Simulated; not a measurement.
The numbers below are computed, except where a source is named.
Fr+, configuration [Rn]. Level of theory: scalar-relativistic Kohn-Sham, LDA (Slater exchange, Perdew-Wang correlation), spin-polarised, spherical densities, finite nucleus; Fermi nuclear charge, rms radius 5.6951 fm (a radial shooting solver on a logarithmic mesh with Libxc functionals).

Unscreened Slater integrals over Kohn-Sham orbitals (hartree). They are taken over the spin-up orbitals.

\begin{tabular}{lr}
integral & value \\ \hline
F0(6p,6p) & 0.40348 \\
F2(6p,6p) & 0.21876 \\
F0(6p,6s) & 0.44611 \\
G1(6p,6s) & 0.27423 \\
F0(6p,5d) & 0.49745 \\
F2(6p,5d) & 0.15831 \\
G1(6p,5d) & 0.051462 \\
G3(6p,5d) & 0.046779 \\
F0(6p,5p) & 0.50885 \\
F2(6p,5p) & 0.12927 \\
G0(6p,5p) & 0.021718 \\
G2(6p,5p) & 0.029650 \\
F0(6s,6s) & 0.51223 \\
F0(6s,5d) & 0.60600 \\
G2(6s,5d) & 0.11237 \\
F0(6s,5p) & 0.62625 \\
G1(6s,5p) & 0.051614 \\
F0(5d,5d) & 0.87015 \\
F2(5d,5d) & 0.45971 \\
F4(5d,5d) & 0.31078 \\
F0(5d,5p) & 0.94917 \\
F2(5d,5p) & 0.49062 \\
G1(5d,5p) & 0.60692 \\
G3(5d,5p) & 0.38081 \\
F0(5p,5p) & 1.0598 \\
F2(5p,5p) & 0.57193 \\
\end{tabular}

Timing: the run behind this took 0.4 s of wall time on one thread (processor not recorded).
